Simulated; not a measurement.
`CC[O][GeH]([O]C)[O]C` + HCl → `C[O][GeH]([Cl])[O]C` + `CCO`  (ligand exchange at a Ge–O bond)

Computed with an electronic-structure code on PBE0-D4/def2-TZVP structures; ΔE is electronic, products minus reactants. CCSD(T)/CBS adds triple-zeta CCSD(T) − MP2 to the extrapolated MP2 energy (def2 sets, frozen cores). This one scheme is used for every species. Functionals use def2-TZVPP. For Ge outer-core shells are correlated without core-valence functions, which leaves a few kJ/mol of doubt a bond. Scalar relativity is left out up to krypton. Each species was taken in one conformer, which may not be the lowest.

```
             level  ΔE (kcal/mol)
         r2SCAN-D4          -10.4
           ωB97X-V           -9.6
            B2PLYP           -9.8
SCS-MP2/def2-TZVPP           -8.3
```

Q: What does CCSD(T)/CBS give? (Estimate.)

A: the program gave: -8.9 kcal/mol. The listed levels differ from it by -1.5, -0.7, -0.9, 0.6 kcal/mol.

Largest T1 diagnostic among the species: 0.012.

In def2-TZVPP, CCSD(T) changes the Hartree–Fock value by +2.5 kcal/mol (the triples alone add +0.2 kcal/mol) and MP2 changes it by +1.8 kcal/mol. The D4 term adds +1.0 kcal/mol with B3LYP and +0.7 kcal/mol with PBE0; it sums over pairs of atoms, weighted by their polarisabilities, and B3LYP, whose exchange is more repulsive, gets the larger term.

B3LYP here is the variant with VWN-RPA as its local correlation; programs differ in this.

CCSD(T)/CBS has its own doubt, a few kJ/mol and more with outer-core shells, so smaller differences from it don't rank the levels.

Wall times of runs on species here (2 to 20 atoms): PBE0-D4/def2-TZVPP single point (4 runs), 0.2 to 6.5 s each on 2 to 6 threads, plus one NVIDIA H100 GPU for 2 of the runs; PBE0-D4/def2-TZVP vibrational analysis (2 runs), 1.5 to 63 s each on 2 threads. The processor was AMD EPYC 7R13 (where recorded). Some hosts and some GPUs were shared, so the times are rough. The program was a development build.
